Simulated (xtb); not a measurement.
C₃F₅, charge +1, singlet, from a rough starting geometry (a state made from the parent by changing its charge); GFN2-xTB (xtb).

Here is a job for xtb.
```
$ xtb mol.xyz --gfn 2 --chrg 1 --opt vtight --json

# file mol.xyz
8

F      2.20446867     1.10080300    -0.71762532
C      1.53244943     0.57773725     0.18653019
C      0.50945816     0.05760197     0.71886823
F      0.10720410    -0.30593173     1.90494433
C     -0.89128900    -0.25395040    -0.47207780
F     -1.88337720     0.27930595     0.20468184
F     -0.56381147     0.13760983    -1.56814331
F     -0.94473142    -1.61547127    -0.30954660
```

Q: What does xtb print? Leave out banner, timings and long lists.

A: 
```
   ID    Z sym.   atoms
    1    9 F      1, 4, 6-8
    2    6 C      2, 3, 5

           -------------------------------------------------
          |                Calculation Setup                |
           -------------------------------------------------

           -------------------------------------------------
          |                 G F N 2 - x T B                 |
           -------------------------------------------------

          ...................................................
          :                      SETUP                      :
          :.................................................:
          :  # basis functions                  32          :
          :  # atomic orbitals                  32          :
          :  # shells                           16          :
          :  # electrons                        46          :
          :  max. iterations                   250          :
          :  Hamiltonian                  GFN2-xTB          :
          :  restarted?                      false          :
          :  GBSA solvation                  false          :
          :  PC potential                    false          :
          :  electronic temp.          300.0000000     K    :
          :  accuracy                    1.0000000          :
          :  -> integral cutoff          0.2500000E+02      :
          :  -> integral neglect         0.1000000E-07      :
          :  -> SCF convergence          0.1000000E-05 Eh   :
          :  -> wf. convergence          0.1000000E-03 e    :
          :  Broyden damping             0.4000000          :
          :  net charge                          1          :
          :  unpaired electrons                  0          :
          ...................................................

 iter      E             dE          RMSdq      gap      omega  full diag
   1    -29.4821315 -0.294821E+02  0.576E+00    2.85       0.0  T
   2    -29.5218879 -0.397564E-01  0.353E+00    1.83       1.0  T
   3    -29.5171864  0.470140E-02  0.272E+00    2.31       1.0  T
   4    -29.5360121 -0.188257E-01  0.127E+00    2.05       1.0  T
   5    -29.5509491 -0.149369E-01  0.218E-01    2.05       1.0  T
   6    -29.5512234 -0.274356E-03  0.689E-02    2.06       1.0  T
   7    -29.5512299 -0.645518E-05  0.308E-02    2.06       1.1  T
   8    -29.5512316 -0.173720E-05  0.103E-02    2.07       3.4  T
   9    -29.5512318 -0.176564E-06  0.248E-03    2.07      14.2  T
  10    -29.5512318 -0.261158E-07  0.893E-04    2.07      39.6  T
  11    -29.5512318 -0.184832E-08  0.925E-05    2.07     382.3  T

   *** convergence criteria satisfied after 11 iterations ***

         :::::::::::::::::::::::::::::::::::::::::::::::::::::
         ::                     SUMMARY                     ::
         :::::::::::::::::::::::::::::::::::::::::::::::::::::
         :: total energy             -29.383089797069 Eh    ::
         :: gradient norm              0.151451313092 Eh/a0 ::
         :: HOMO-LUMO gap              2.065432938211 eV    ::
         ::.................................................::
         :: SCC energy               -29.551229507862 Eh    ::
         :: -> isotropic ES            0.187738575972 Eh    ::
         :: -> anisotropic ES          0.013960770518 Eh    ::
         :: -> anisotropic XC         -0.021675599693 Eh    ::
         :: -> dispersion             -0.004001242566 Eh    ::
         :: repulsion energy           0.168139710793 Eh    ::
         :: add. restraining           0.000000000000 Eh    ::
         :: total charge               1.000000000000 e     ::
         :::::::::::::::::::::::::::::::::::::::::::::::::::::

      -----------------------------------------------------------
     |                   =====================                   |
     |                        A N C O P T                        |
     |                   =====================                   |
     |               Approximate Normal Coordinate               |
     |                Rational Function Optimizer                |
      -----------------------------------------------------------
      -----------------------------------------------------------
     |                   =====================                   |
     |                        A N C O P T                        |
     |                   =====================                   |
     |               Approximate Normal Coordinate               |
     |                Rational Function Optimizer                |
      -----------------------------------------------------------

          ...................................................
          :                      SETUP                      :
          :.................................................:
          :   optimization level         verytight          :
          :   max. optcycles                   200          :
          :   ANC micro-cycles                  20          :
          :   degrees of freedom                18          :
          :.................................................:
          :   RF solver                   davidson          :
          :   write xtbopt.log                true          :
          :   linear?                        false          :
          :   energy convergence         0.1000000E-06 Eh   :
          :   grad. convergence          0.2000000E-03 Eh/α :
          :   maxmium RF displ.          1.0000000          :
          :   Hlow (freq-cutoff)         0.1000000E-01      :
          :   Hmax (freq-cutoff)         5.0000000          :
          :   S6 in model hess.         20.0000000          :
          ...................................................

generating ANC from exact Hessian ...
Using Lindh-Hessian (1995)
 Shifting diagonal of input Hessian by    7.0321595852071844E-003
 Lowest  eigenvalues of input Hessian
    0.000000    0.000000    0.000000    0.000000    0.000000    0.000000
[...]
 * total energy  :   -29.3982193 Eh     change       -0.1589935E-05 Eh
 * total energy  :   -29.3982203 Eh     change       -0.9525928E-06 Eh
 * total energy  :   -29.3982205 Eh     change       -0.2651098E-06 Eh
 * total energy  :   -29.3982207 Eh     change       -0.1338148E-06 Eh
 * total energy  :   -29.3982208 Eh     change       -0.1082910E-06 Eh
 * total energy  :   -29.3982209 Eh     change       -0.1002063E-06 Eh
 * total energy  :   -29.3982210 Eh     change       -0.1477798E-06 Eh
 * total energy  :   -29.3982213 Eh     change       -0.2597749E-06 Eh
 * total energy  :   -29.3982217 Eh     change       -0.4714814E-06 Eh
 * total energy  :   -29.3982219 Eh     change       -0.2038708E-06 Eh
 * total energy  :   -29.3982224 Eh     change       -0.4965026E-06 Eh
 * total energy  :   -29.3982226 Eh     change       -0.1553084E-06 Eh
 * total energy  :   -29.3982226 Eh     change       -0.1092488E-07 Eh
   *** GEOMETRY OPTIMIZATION CONVERGED AFTER 22 ITERATIONS ***
[...]
   2    -29.5701595  0.236433E-10  0.939E-05    2.19     376.6  T
   3    -29.5701595 -0.364224E-10  0.650E-05    2.19     543.6  T

   *** convergence criteria satisfied after 3 iterations ***

         :::::::::::::::::::::::::::::::::::::::::::::::::::::
         ::                     SUMMARY                     ::
         :::::::::::::::::::::::::::::::::::::::::::::::::::::
         :: total energy             -29.398222606985 Eh    ::
         :: gradient norm              0.000067759313 Eh/a0 ::
         :: HOMO-LUMO gap              2.191693365530 eV    ::
         ::.................................................::
         :: SCC energy               -29.570157385682 Eh    ::
         :: -> isotropic ES            0.192758624194 Eh    ::
         :: -> anisotropic ES          0.014365469695 Eh    ::
         :: -> anisotropic XC         -0.024967947545 Eh    ::
         :: -> dispersion             -0.004009533636 Eh    ::
         :: repulsion energy           0.171934778697 Eh    ::
         :: add. restraining           0.000000000000 Eh    ::
         :: total charge               1.000000000000 e     ::
         :::::::::::::::::::::::::::::::::::::::::::::::::::::

           -------------------------------------------------
          |                Property Printout                |
           -------------------------------------------------

    * Orbital Energies and Occupations

         #    Occupation            Energy/Eh            Energy/eV
      -------------------------------------------------------------
         1        2.0000           -1.1800955             -32.1120
       ...           ...                  ...                  ...
        11        2.0000           -0.9009197             -24.5153
        12        2.0000           -0.8935998             -24.3161
        13        2.0000           -0.8885459             -24.1786
        14        2.0000           -0.8652075             -23.5435
        15        2.0000           -0.8395066             -22.8441
        16        2.0000           -0.8207652             -22.3342
        17        2.0000           -0.8190396             -22.2872
        18        2.0000           -0.8181813             -22.2638
        19        2.0000           -0.8085666             -22.0022
        20        2.0000           -0.8083951             -21.9976
        21        2.0000           -0.8071646             -21.9641
        22        2.0000           -0.7558978             -20.5690
        23        2.0000           -0.7371014             -20.0575 (HOMO)
        24                         -0.6565581             -17.8659 (LUMO)
        25                         -0.5219217             -14.2022
        26                         -0.3835047             -10.4357
        27                         -0.2554523              -6.9512
        28                         -0.1255448              -3.4162
        29                         -0.0895328              -2.4363
        30                         -0.0621497              -1.6912
        31                          0.0846701               2.3040
        32                          0.7276454              19.8002
      -------------------------------------------------------------
                  HL-Gap            0.0805432 Eh            2.1917 eV
             Fermi-level           -0.6968297 Eh          -18.9617 eV

     #   Z          covCN         q      C6AA      α(0)
     1   9 F        0.785     0.143     8.232     3.389
     2   6 C        1.769     0.283    24.784     8.049
     3   6 C        2.668     0.179    24.138     8.039
     4   9 F        0.786    -0.002     9.384     3.618
     5   6 C        3.257     0.540    17.455     6.755
     6   9 F        0.791    -0.034     9.658     3.671
     7   9 F        0.791    -0.075    10.018     3.739
     8   9 F        0.791    -0.035     9.660     3.671

 Mol. C6AA /au·bohr⁶  :        847.003332
 Mol. C8AA /au·bohr⁸  :      18959.646306
 Mol. α(0) /au        :         40.931390

Wiberg/Mayer (AO) data.
largest (>0.10) Wiberg bond orders for each atom

 ---------------------------------------------------------------------------
     #   Z sym  total        # sym  WBO       # sym  WBO       # sym  WBO
 ---------------------------------------------------------------------------
     1   9 F    1.670 --     2 C    1.378     3 C    0.152
     2   6 C    3.802 --     3 C    2.009     1 F    1.378     4 F    0.178
     3   6 C    3.919 --     2 C    2.009     4 F    1.112     5 C    0.568
                             1 F    0.152
     4   9 F    1.351 --     3 C    1.112     2 C    0.178
     5   6 C    3.895 --     6 F    1.073     8 F    1.073     7 F    1.057
                             3 C    0.568
     6   9 F    1.317 --     5 C    1.073
     7   9 F    1.251 --     5 C    1.057
     8   9 F    1.317 --     5 C    1.073
 ---------------------------------------------------------------------------

Topologies differ in total number of bonds
Writing topology from bond orders to xtbtopo.mol

molecular dipole:
                 x           y           z       tot (Debye)
 q only:        0.950       0.408      -0.018
   full:        1.121       0.485      -0.025       3.105
molecular quadrupole (traceless):
                xx          xy          yy          xz          yz          zz
 q only:        5.082       3.845      -2.015       0.085      -0.102      -3.067
  q+dip:        6.812       4.442      -2.065       1.111       0.691      -4.747
   full:        6.311       3.829      -1.960       1.973       1.085      -4.351

optimized geometry written to: xtbopt.xyz

           -------------------------------------------------
          | TOTAL ENERGY              -29.398222606985 Eh   |
          | GRADIENT NORM               0.000067759313 Eh/α |
          | HOMO-LUMO GAP               2.191693365530 eV   |
           -------------------------------------------------

normal termination of xtb
```
